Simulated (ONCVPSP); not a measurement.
# PBEsol ONCV dataset for rubidium (Rb), scalar-relativistic all-electron reference.

ONCVPSP 4.0.1 was run on this input:

```
# ATOM AND REFERENCE CONFIGURATION
# atsym  z   nc   nv     iexc    psfile
  Rb 37.00    7    1  -116133      upf
#
#   n    l    f
    1    0    2.00
    2    0    2.00
    2    1    6.00
    3    0    2.00
    3    1    6.00
    3    2   10.00
    4    0    2.00
    4    1    6.00
#
# PSEUDOPOTENTIAL AND OPTIMIZATION
# lmax
    2
#
#   l,   rc,      ep,       ncon, nbas, qcut
    0    1.95    0.16    3    7    2.90
    1    1.70    0.00    4    7    3.80
    2    1.70    0.46    5    7    5.90
#
# LOCAL POTENTIAL
# lloc, lpopt,  rc(5),   dvloc0
    4    5    1.45    1.00
#
# VANDERBILT-KLEINMAN-BYLANDER PROJECTORs
# l, nproj, debl
    0    2    1.20
    1    2    1.90
    2    2    1.90
#
# MODEL CORE CHARGE
# icmod, fcfact, rcfact
    2    0.55    1.15
#
# LOG DERIVATIVE ANALYSIS
# epsh1, epsh2, depsh
   -2.00    5.00    0.02
#
# OUTPUT GRID
# rlmax, drl
    6.00    0.01
#
# TEST CONFIGURATIONS
# ncnf
    4
# nvcnf
#   n    l    f
    2
    4    1    6.00
    5    0    1.00
#
    2
    4    1    6.00
    5    0    0.50
#
    2
    4    1    6.00
    5    1    1.00
#
    2
    4    1    6.00
    4    2    1.00
#
```

Command:

```bash
oncvpsp.x < Rb.dat > Rb.out
```

Resulting log (shortened: citation, most of the input echo, consistency checks and plot data are left out):

```
ONCVPSP  (Optimized Norm-Conservinng Vanderbilt PSeudopotential)
scalar-relativistic version 4.0.1

test_data: must have ncon+3 <= nbas <= ncon+5, l=   2
 for nproj=2
ERROR: test_data found   1 ERROR; stopping
```

The run stopped because the input breaks a rule of the program on the basis size: nbas must lie between ncon + 3 and ncon + 5.

The run took about 0.01 s on one core of a shared server CPU.
